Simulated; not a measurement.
Correlation energies from several functionals, in hartree. Species: Sb [Kr] 4d10 5s2 5p3; Ne [Ne]; Cm+ [Rn] 5f7 7s2. Calculated with a radial shooting solver on a logarithmic mesh with Libxc functionals: non-relativistic Kohn-Sham, r2SCAN, spin-polarised, spherical densities, point nucleus; meta-GGA in the generalised Kohn-Sham scheme. Every spin shell is full or empty, so the densities are truly spherical. Functionals are evaluated on that one density, not self-consistently.

| functional | Sb | Ne | Cm+ |
|---|---|---|---|
| PW92 | -4.8339 | -0.74144 | -10.089 |
| VWN5 | -4.8554 | -0.74502 | -10.129 |
| Chachiyo | -4.7692 | -0.72588 | -9.9775 |
| PBE | -2.7041 | -0.34863 | -6.0130 |
| LYP | -2.5538 | -0.38331 | -5.1869 |
| OP (B88) | -2.4748 | -0.37835 | -5.0938 |
| TPSS | -2.7047 | -0.35193 | -6.0109 |
| revTPSS | -2.7382 | -0.36276 | -6.0582 |
| r2SCAN | -2.7142 | -0.34656 | -6.0887 |
| B95 | -3.2836 | -0.38887 | -7.5186 |
| Tao-Mo | -2.6106 | -0.31276 | -5.8969 |

Time and hardware: 3 timed runs behind this took 0.17 to 0.75 s of wall time each, on one thread (processor not recorded).
